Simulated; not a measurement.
`C[B](C)[InH2]` + `CC[SiH3]` → `CB(C)[SiH3]` + `C[CH2][InH2]` at 400 K and 1 bar (redistribution).

Isolated molecules relaxed with PBE0-D4/def2-TZVP; ΔE leaves out vibrations. CCSD(T)/CBS is the MP2 limit (def2-TZVPP, def2-QZVPP) plus CCSD(T) − MP2 in def2-TZVPP, frozen cores. Elements past krypton have def2 core potentials. For In outer-core shells are correlated without core-valence functions, which leaves a few kJ/mol of doubt a bond.

```json
{"species": "`C[B](C)[InH2]`", "CCSD(T)/CBS energy (Eh)": "-295.49461", "H − E (kJ/mol)": "266.9", "S (J/(mol·K))": "402.5"}
{"species": "`CC[SiH3]`", "CCSD(T)/CBS energy (Eh)": "-369.99568", "H − E (kJ/mol)": "262.4", "S (J/(mol·K))": "326.3"}
{"species": "`CB(C)[SiH3]`", "CCSD(T)/CBS energy (Eh)": "-395.38582", "H − E (kJ/mol)": "300.2", "S (J/(mol·K))": "394.9"}
{"species": "`C[CH2][InH2]`", "CCSD(T)/CBS energy (Eh)": "-270.09414", "H − E (kJ/mol)": "227.0", "S (J/(mol·K))": "358.2"}
```

H − E and S are ideal-gas, rigid-rotor, harmonic terms from PBE0-D4/def2-TZVP, for one conformer and one mirror image of each species. 1 Eh = 2625.50 kJ/mol, R = 8.31446 J/(mol·K).

Problem. By hand: ΔE, ΔH, ΔS and ΔG.

Solution. ΔE = (-395.38582) + (-270.09414) − (-295.49461) − (-369.99568) = 0.01033 Eh = 27.1 kJ/mol. Δ(H − E) = 300.2 + 227.0 − 266.9 − 262.4 = -2.1, so ΔH = 25.0 kJ/mol. ΔS = 394.9 + 358.2 − 402.5 − 326.3 = 24.3 J/(mol·K). ΔG = 25.0 − 400 × (24.3)/1000 = 15.3 kJ/mol.

Problem. By hand: the equilibrium constant, and the temperature at which ΔG would vanish if ΔH and ΔS stayed fixed.

Solution. log₁₀ K = −ΔG/(RT ln 10) = -2.0. ΔG = 0 at ΔH/ΔS = 1029 K.

TΔS isn't small against ΔH here. A doubt of 5 kJ/mol in ΔE shifts log₁₀ K by 0.7 here. Other conformers and mirror images would add mixing entropy, several J/(mol·K) or more a flexible species. Modes under 60 cm⁻¹, often nearly free rotors, make the harmonic entropy too high. These are equilibria of isolated gas molecules and say nothing of rates. Largest T1 diagnostic: 0.013 (customary marks: 0.02 for closed shells, 0.045 for open ones).

Wall-clock times of runs on species here (10 to 13 atoms): PBE0-D4/def2-TZVPP single point (4 runs), 1.6 to 2.4 s each; MP2/def2-QZVPP single point (4 runs), 14 to 26 s each; PBE0-D4/def2-TZVP relaxation (4 runs), 15 to 64 s each; CCSD(T)/def2-TZVPP single point (4 runs), 64 to 86 s each; PBE0-D4/def2-TZVP vibrational analysis (4 runs), 91 s to 1.8 min each. They ran on 2 to 4 threads of Arm Neoverse V2 or Intel Xeon Platinum 8581C (where recorded). Some hosts were shared, so the times are rough. The program was a development build.
